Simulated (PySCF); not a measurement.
Compounds:
1. SMILES C(=C/C[SiH2]F)/Cl, C3H6ClFSi
2. SMILES CC(C)[SiH](P)P, C3H12P2Si
3. `C=C(CC)O[SiH2]O`, C4H10O2Si
4. `CCC(=O)OC[SiH3]`, C4H10O2Si
5. `C=COC(=C)C(F)(F)F`, C5H5F3O
6. `C[Si](C)(C)OC=O`, C4H10O2Si
7. SMILES N#CC(C#N)(C#N)CF, C5H2FN3

PySCF 2.14.0 with density-fitted response routines calculation with PBE0/pcSseg-1 with gauge-including orbitals and structure optimised with GFN2-xTB; non-relativistic Hamiltonian, one conformer, isolated molecule, rapidly exchanging positions averaged.

Chemical shifts δ = σref − σ; TMS for 1H and 13C, all at this level. Shifts are as computed. Against solution values, carbons near 30 ppm lie about +3 ppm off and those near 130 ppm about +5 ppm; carbons on Cl a further +6 ppm. Of 1211 compounds with measured shifts, 218 miss one by over three times the rms of a fit or turn the order of signals round; such compounds aren't used in these exercises. Carbons bonded to Cl come out too deshielded. OH and NH positions are gas-phase values without hydrogen bonding to other molecules.

Question: Which show a 13C signal between 60 and 100 ppm?

Answer: 3 (92.8: β carbon of an enol-ether or enamine type C=C); 5 (94.5: β carbon of an enol-ether or enamine type C=C); 7 (88.2: sp3 CH2 bonded to F).

Question: Which show a 1H signal below 0.7 ppm from a carbon-bound hydrogen?

Answer: 6 (0.34: hydrogen on a methyl carbon bonded to Si).

Question: Which give exactly 5 13C signals?

Answer: 5 (δ 158.2, 152.3, 129.0, 104.1, 94.5).

Time and hardware: 7 timed runs behind this (PBE0/pcSseg-1 NMR shielding; inputs of 11 to 18 atoms) needed 18 s to 1.9 min of wall time each (median 24 s), on one thread of various Arm Neoverse and Intel Xeon processors (where recorded). Some hosts were shared, so the times are rough.
